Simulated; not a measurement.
Nudged elastic band run: F5H4NW

The input (input.yaml):

```yaml
crystal:
  periodic: [false, false, false]
  atoms:
    - { symbol: W, position_ang: [0.215002, 0.010757, -0.136452] }
    - { symbol: H, position_ang: [0.490944, -0.593807, 1.446647] }
    - { symbol: F, position_ang: [2.065673, -0.098783, -0.477617] }
    - { symbol: F, position_ang: [0.400415, 1.682559, -1.064686] }
    - { symbol: F, position_ang: [-1.251625, 0.680272, 0.849766] }
    - { symbol: F, position_ang: [0.366529, -1.864293, -0.314409] }
    - { symbol: F, position_ang: [-1.137001, -0.331892, -1.405746] }
    - { symbol: "N", position_ang: [1.142518, 1.535098, 1.314618] }
    - { symbol: H, position_ang: [2.086595, 1.268372, 1.625768] }
    - { symbol: H, position_ang: [1.209228, 2.418327, 0.782235] }
    - { symbol: H, position_ang: [0.55182, 1.68979, 2.142876] }
basis:
  gaussian: { orbitals: def2-SVP }
hamiltonian:
  xc: pbe
neb:
  order_check: false
  images: 9
  f_tol: 0.03
  max_iterations: 60
  final_atoms:
    - { symbol: W, position_ang: [0.30866065, 0.07055941, -0.47873651] }
    - { symbol: H, position_ang: [0.02139981, 0.76784622, 3.28790237] }
    - { symbol: F, position_ang: [1.82466109, -0.91930027, -0.02180892] }
    - { symbol: F, position_ang: [-0.96087651, 1.40470482, -0.76978618] }
    - { symbol: F, position_ang: [-0.58682171, -0.31659238, 1.13202467] }
    - { symbol: F, position_ang: [-0.52505664, -1.51249139, -1.0988124] }
    - { symbol: F, position_ang: [0.82767897, 0.28132159, -2.27210886] }
    - { symbol: "N", position_ang: [1.41175174, 1.51943816, 0.23947357] }
    - { symbol: H, position_ang: [2.35705881, 1.40628813, 0.62328739] }
    - { symbol: H, position_ang: [1.10398875, 2.49891596, 0.29050334] }
    - { symbol: H, position_ang: [0.35765305, 1.19570976, 3.83106153] }
  initial_path:
    images:
      - { positions_ang: [[0.215002, 0.010757, -0.136452], [0.490944, -0.593807, 1.446647], [2.065673, -0.098783, -0.477617], [0.400415, 1.682559, -1.064686], [-1.251625, 0.680272, 0.849766], [0.366529, -1.864293, -0.314409], [-1.137001, -0.331892, -1.405746], [1.142518, 1.535098, 1.314618], [2.086595, 1.268372, 1.625768], [1.209228, 2.418327, 0.782235], [0.55182, 1.68979, 2.142876]] }
      - { positions_ang: [[0.1672346, 0.00661684, -0.0996716], [0.43233858, -0.48584993, 1.57833078], [2.0154427, -0.06798571, -0.4119489], [0.30345131, 1.71374501, -0.83303394], [-1.37373829, 0.52919939, 0.72864809], [0.3005699, -1.86310973, -0.25126207], [-0.95400461, -0.25962371, -1.48289322], [1.22550905, 1.55951328, 1.18524641], [2.16181324, 1.29032029, 1.52931273], [1.23868676, 2.47038859, 0.71943685], [0.62279475, 1.5031857, 2.10083488]] }
      - { positions_ang: [[0.11946721, 0.00247668, -0.06289121], [0.37373317, -0.37789286, 1.71001455], [1.9652124, -0.03718842, -0.34628079], [0.20648762, 1.74493102, -0.60138188], [-1.49585158, 0.37812677, 0.60753017], [0.2346108, -1.86192646, -0.18811513], [-0.77100822, -0.18735543, -1.56004045], [1.3085001, 1.58392856, 1.05587482], [2.23703147, 1.31226858, 1.43285746], [1.26814552, 2.52245017, 0.65663871], [0.6937695, 1.3165814, 2.05879375]] }
      - { positions_ang: [[0.07169981, -0.00166349, -0.02611081], [0.31512775, -0.2699358, 1.84169833], [1.9149821, -0.00639113, -0.28061269], [0.10952393, 1.77611703, -0.36972983], [-1.61796487, 0.22705416, 0.48641226], [0.1686517, -1.8607432, -0.1249682], [-0.58801183, -0.11508714, -1.63718767], [1.39149115, 1.60834384, 0.92650323], [2.31224971, 1.33421687, 1.33640219], [1.29760429, 2.57451176, 0.59384056], [0.76474426, 1.1299771, 2.01675263]] }
      - { positions_ang: [[0.02393242, -0.00580365, 0.01066958], [0.25652234, -0.16197873, 1.97338211], [1.8647518, 0.02440616, -0.21494459], [0.01256023, 1.80730303, -0.13807777], [-1.74007816, 0.07598155, 0.36529435], [0.1026926, -1.85955993, -0.06182127], [-0.40501543, -0.04281885, -1.71433489], [1.4744822, 1.63275912, 0.79713164], [2.38746794, 1.35616516, 1.23994692], [1.32706305, 2.62657334, 0.53104241], [0.83571901, 0.9433728, 1.97471151]] }
      - { positions_ang: [[-0.02383498, -0.00994381, 0.04744998], [0.19791692, -0.05402166, 2.10506589], [1.8145215, 0.05520345, -0.14927648], [-0.08440346, 1.83848904, 0.09357429], [-1.86219145, -0.07509107, 0.24417643], [0.0367335, -1.85837666, 0.00132566], [-0.22201904, 0.02944944, -1.79148212], [1.55747325, 1.6571744, 0.66776005], [2.46268618, 1.37811345, 1.14349165], [1.35652181, 2.67863493, 0.46824427], [0.90669376, 0.7567685, 1.93267039]] }
      - { positions_ang: [[0.04266415, 0.00615683, -0.05778732], [0.1626135, 0.11035192, 2.34163318], [1.81654942, -0.1396973, -0.12378297], [-0.25969807, 1.7517322, -0.07909781], [-1.6071175, -0.12339133, 0.42174608], [-0.07562453, -1.78919961, -0.21870195], [-0.01207944, 0.07982387, -1.88760747], [1.52832895, 1.62962715, 0.58210276], [2.44156071, 1.38374839, 1.0394508], [1.3060152, 2.64269113, 0.43269608], [0.79688562, 0.84455675, 2.31234862]] }
      - { positions_ang: [[0.10916327, 0.02225748, -0.16302462], [0.12731008, 0.27472549, 2.57820048], [1.81857734, -0.33459804, -0.09828946], [-0.43499268, 1.66497535, -0.2517699], [-1.35204356, -0.17169159, 0.59931573], [-0.18798256, -1.72002255, -0.43872956], [0.19786016, 0.1301983, -1.98373282], [1.49918465, 1.6020799, 0.49644546], [2.42043523, 1.38938332, 0.93540995], [1.25550859, 2.60674734, 0.39714789], [0.68707748, 0.932345, 2.69202685]] }
      - { positions_ang: [[0.1756624, 0.03835812, -0.26826192], [0.09200666, 0.43909907, 2.81476777], [1.82060525, -0.52949879, -0.07279594], [-0.61028729, 1.57821851, -0.424442], [-1.09696961, -0.21999185, 0.77688538], [-0.30034058, -1.6508455, -0.65875717], [0.40779976, 0.18057273, -2.07985816], [1.47004034, 1.57453265, 0.41078816], [2.39930976, 1.39501826, 0.83136909], [1.20500198, 2.57080355, 0.36159971], [0.57726933, 1.02013326, 3.07170507]] }
      - { positions_ang: [[0.24216153, 0.05445876, -0.37349921], [0.05670323, 0.60347264, 3.05133507], [1.82263317, -0.72439953, -0.04730243], [-0.7855819, 1.49146166, -0.59711409], [-0.84189566, -0.26829212, 0.95445502], [-0.41269861, -1.58166845, -0.87878478], [0.61773936, 0.23094716, -2.17598351], [1.44089604, 1.54698541, 0.32513087], [2.37818428, 1.40065319, 0.72732824], [1.15449536, 2.53485975, 0.32605152], [0.46746119, 1.10792151, 3.4513833]] }
      - { positions_ang: [[0.30866065, 0.07055941, -0.47873651], [0.02139981, 0.76784622, 3.28790237], [1.82466109, -0.91930027, -0.02180892], [-0.96087651, 1.40470482, -0.76978618], [-0.58682171, -0.31659238, 1.13202467], [-0.52505664, -1.51249139, -1.0988124], [0.82767897, 0.28132159, -2.27210886], [1.41175174, 1.51943816, 0.23947357], [2.35705881, 1.40628813, 0.62328739], [1.10398875, 2.49891596, 0.29050334], [0.35765305, 1.19570976, 3.83106153]] }
```

Run as:

```bash
$ dft run input.yaml --threads 4 --pin off --max-ram 5120MiB --backend cpu --events-out ev --progress --plain --runs-dir out
```

Output, in part (warnings, iteration lines, the closing report on the highest movable image, with atoms numbered from 0):

```
NEB end point (image 0): max|allowed force component| = 5.984e-3 eV/Å (the criterion of neb.relax_end_points is 1.000e-2)
NEB end point (image 10): max|allowed force component| = 2.994e-2 eV/Å (the criterion of neb.relax_end_points is 1.000e-2)
NEB iter   1: max|band force component| = 1.111e1 eV/Å  barrier→ = 8.8400 eV  barrier← = 8.6536 eV  Δτ_max = 0.2000 Å  (786 SCF iters)
NEB iter   2: max|band force component| = 4.237e0 eV/Å  barrier→ = 4.9127 eV  barrier← = 4.7263 eV  Δτ_max = 0.2000 Å  (392 SCF iters)
NEB iter   3: max|band force component| = 2.842e0 eV/Å  barrier→ = 3.0248 eV  barrier← = 2.8384 eV  Δτ_max = 0.2000 Å  (364 SCF iters)
NEB iter   4: max|band force component| = 2.211e0 eV/Å  barrier→ = 2.2167 eV  barrier← = 2.0303 eV  Δτ_max = 0.1998 Å  (336 SCF iters)
NEB iter   5: max|band force component| = 1.351e0 eV/Å  barrier→ = 1.9407 eV  barrier← = 1.7543 eV  Δτ_max = 0.1993 Å  (322 SCF iters)
NEB iter   6: max|band force component| = 1.065e0 eV/Å  barrier→ = 1.8929 eV  barrier← = 1.7065 eV  Δτ_max = 0.2000 Å  (321 SCF iters)
NEB iter   7: max|band force component| = 1.167e0 eV/Å  barrier→ = 1.9210 eV  barrier← = 1.7346 eV  Δτ_max = 0.1016 Å  (336 SCF iters)
NEB iter   8: max|band force component| = 7.363e-1 eV/Å  barrier→ = 1.7589 eV  barrier← = 1.5725 eV  Δτ_max = 0.1020 Å  (330 SCF iters)
NEB iter   9: max|band force component| = 5.034e-1 eV/Å  barrier→ = 1.6754 eV  barrier← = 1.4890 eV  Δτ_max = 0.1028 Å  (332 SCF iters)
NEB iter  10: max|band force component| = 3.794e-1 eV/Å  barrier→ = 1.6186 eV  barrier← = 1.4322 eV  CI = image 4  Δτ_max = 0.1036 Å  (334 SCF iters)
NEB iter  11: max|band force component| = 3.075e-1 eV/Å  barrier→ = 1.5665 eV  barrier← = 1.3801 eV  CI = image 4  Δτ_max = 0.1029 Å  (321 SCF iters)
NEB iter  12: max|band force component| = 3.012e-1 eV/Å  barrier→ = 1.5248 eV  barrier← = 1.3384 eV  CI = image 4  Δτ_max = 0.1030 Å  (319 SCF iters)
NEB iter  13: max|band force component| = 2.765e-1 eV/Å  barrier→ = 1.4977 eV  barrier← = 1.3113 eV  CI = image 4  Δτ_max = 0.1014 Å  (302 SCF iters)
NEB iter  14: max|band force component| = 2.549e-1 eV/Å  barrier→ = 1.4910 eV  barrier← = 1.3045 eV  CI = image 4  Δτ_max = 0.1003 Å  (304 SCF iters)
NEB iter  15: max|band force component| = 2.111e-1 eV/Å  barrier→ = 1.4901 eV  barrier← = 1.3036 eV  CI = image 4  Δτ_max = 0.0984 Å  (307 SCF iters)
NEB iter  16: max|band force component| = 2.171e-1 eV/Å  barrier→ = 1.4889 eV  barrier← = 1.3024 eV  CI = image 4  Δτ_max = 0.0999 Å  (295 SCF iters)
NEB iter  17: max|band force component| = 1.325e-1 eV/Å  barrier→ = 1.4881 eV  barrier← = 1.3017 eV  CI = image 4  Δτ_max = 0.0999 Å  (292 SCF iters)
NEB iter  18: max|band force component| = 1.125e-1 eV/Å  barrier→ = 1.4879 eV  barrier← = 1.3015 eV  CI = image 4  Δτ_max = 0.0988 Å  (294 SCF iters)
NEB iter  19: max|band force component| = 1.562e-1 eV/Å  barrier→ = 1.4878 eV  barrier← = 1.3014 eV  CI = image 4  Δτ_max = 0.0503 Å  (309 SCF iters)
NEB iter  20: max|band force component| = 2.191e-1 eV/Å  barrier→ = 1.4878 eV  barrier← = 1.3014 eV  CI = image 4  Δτ_max = 0.0251 Å  (299 SCF iters)
NEB iter  21: max|band force component| = 7.866e-2 eV/Å  barrier→ = 1.4878 eV  barrier← = 1.3014 eV  CI = image 4  Δτ_max = 0.0503 Å  (291 SCF iters)
NEB iter  22: max|band force component| = 8.063e-2 eV/Å  barrier→ = 1.4878 eV  barrier← = 1.3014 eV  CI = image 4  Δτ_max = 0.0251 Å  (284 SCF iters)
NEB iter  23: max|band force component| = 4.374e-2 eV/Å  barrier→ = 1.4878 eV  barrier← = 1.3014 eV  CI = image 4  Δτ_max = 0.0251 Å  (285 SCF iters)
NEB iter  24: max|band force component| = 4.962e-2 eV/Å  barrier→ = 1.4878 eV  barrier← = 1.3014 eV  CI = image 4  Δτ_max = 0.0125 Å  (286 SCF iters)
NEB iter  25: max|band force component| = 3.360e-2 eV/Å  barrier→ = 1.4878 eV  barrier← = 1.3014 eV  CI = image 4  Δτ_max = 0.0251 Å  (277 SCF iters)
NEB iter  26: max|band force component| = 3.537e-2 eV/Å  barrier→ = 1.4878 eV  barrier← = 1.3014 eV  CI = image 4  Δτ_max = 0.0251 Å  (286 SCF iters)
NEB iter  27: max|band force component| = 3.644e-2 eV/Å  barrier→ = 1.4878 eV  barrier← = 1.3014 eV  CI = image 4  Δτ_max = 0.0251 Å  (278 SCF iters)
NEB iter  28: max|band force component| = 3.847e-2 eV/Å  barrier→ = 1.4878 eV  barrier← = 1.3014 eV  CI = image 4  Δτ_max = 0.0501 Å  (268 SCF iters)
NEB iter  29: max|band force component| = 4.003e-2 eV/Å  barrier→ = 1.4878 eV  barrier← = 1.3014 eV  CI = image 4  Δτ_max = 0.0992 Å  (256 SCF iters)
NEB iter  30: max|band force component| = 3.666e-2 eV/Å  barrier→ = 1.4878 eV  barrier← = 1.3014 eV  CI = image 4  Δτ_max = 0.1847 Å  (249 SCF iters)
NEB iter  31: max|band force component| = 3.338e-2 eV/Å  barrier→ = 1.4878 eV  barrier← = 1.3014 eV  CI = image 4  Δτ_max = 0.0459 Å  (239 SCF iters)
NEB iter  32: max|band force component| = 2.601e-2 eV/Å  barrier→ = 1.4878 eV  barrier← = 1.3014 eV  CI = image 4  Δτ_max = 0.0000 Å  (554 SCF iters)
Total energy: -16945.67772633 eV, -622.7421702499 hartree
Atom 0 at     0.184452     0.225121    -0.069760 Å, force    -0.000003    -0.000001     0.000007 eV/Å
Atom 1 at     0.656961    -0.404313     1.708874 Å, force     0.000005     0.000001    -0.000002 eV/Å
Atom 2 at     1.953645    -0.409993    -0.238901 Å, force     0.000004    -0.000006     0.000003 eV/Å
Atom 3 at    -0.422089     1.872286    -0.781620 Å, force    -0.000003     0.000013     0.000001 eV/Å
Atom 4 at    -1.327582     0.521942     1.015727 Å, force    -0.000000    -0.000002    -0.000007 eV/Å
Atom 5 at    -0.400229    -1.565152     0.094480 Å, force     0.000003    -0.000005    -0.000001 eV/Å
Atom 6 at     0.086007    -0.196685    -1.891110 Å, force    -0.000002     0.000003     0.000007 eV/Å
Atom 7 at     1.278528     1.646768     1.022624 Å, force     0.000006     0.000011    -0.000013 eV/Å
Atom 8 at     2.300148     1.592643     1.082114 Å, force    -0.000004    -0.000013     0.000006 eV/Å
Atom 9 at     0.909657     2.605138     1.036362 Å, force    -0.000006    -0.000008     0.000000 eV/Å
Atom 10 at     0.920601     0.508646     1.784211 Å, force     0.000002     0.000008    -0.000001 eV/Å
Dipole moment:     0.496201     0.554062     0.511759 e Å
```

It converged. The profile has 2 maxima (images 1, 4) with wells between them (image 2): this band takes more than one step, which may be the mechanism or a detour left from its start path. Neighbouring images differ by up to 1.3 eV, so the band resolves the path poorly. A vibrational analysis at the climbing image gives one clearly imaginary mode, 991i cm⁻¹: a first-order saddle point. The orbitals stay closed-shell, which can raise the energy where a bond breaks towards radicals; this wasn't checked here.

Final band (atoms are numbered from 1 in the order of the input):

| image | path coordinate (Å) | energy (kcal/mol) | W1–H2 (Å) | N8–H11 (Å) | H2–H11 (Å) |
| --- | --- | --- | --- | --- | --- |
| 0 | 0.00 | 0.0 | 1.72 | 1.03 | 2.39 |
| 1 | 0.98 | 4.5 | 1.72 | 1.03 | 2.35 |
| 2 | 1.96 | 0.0 | 1.72 | 1.03 | 2.48 |
| 3 | 2.94 | 5.0 | 1.74 | 1.03 | 1.89 |
| 4 | 3.92 | 34.3 | 1.94 | 1.42 | 0.95 |
| 5 | 4.98 | 17.0 | 2.64 | 2.32 | 0.77 |
| 6 | 6.03 | 9.1 | 3.17 | 2.99 | 0.77 |
| 7 | 7.09 | 4.9 | 3.61 | 3.62 | 0.77 |
| 8 | 8.14 | 4.5 | 3.70 | 4.09 | 0.77 |
| 9 | 9.20 | 4.4 | 3.91 | 4.12 | 0.77 |
| 10 | 10.25 | 4.3 | 3.84 | 3.76 | 0.77 |

Run time: 9.4 min on 4 threads of Arm Neoverse V1, on a shared host, peak memory 0.22 GiB.
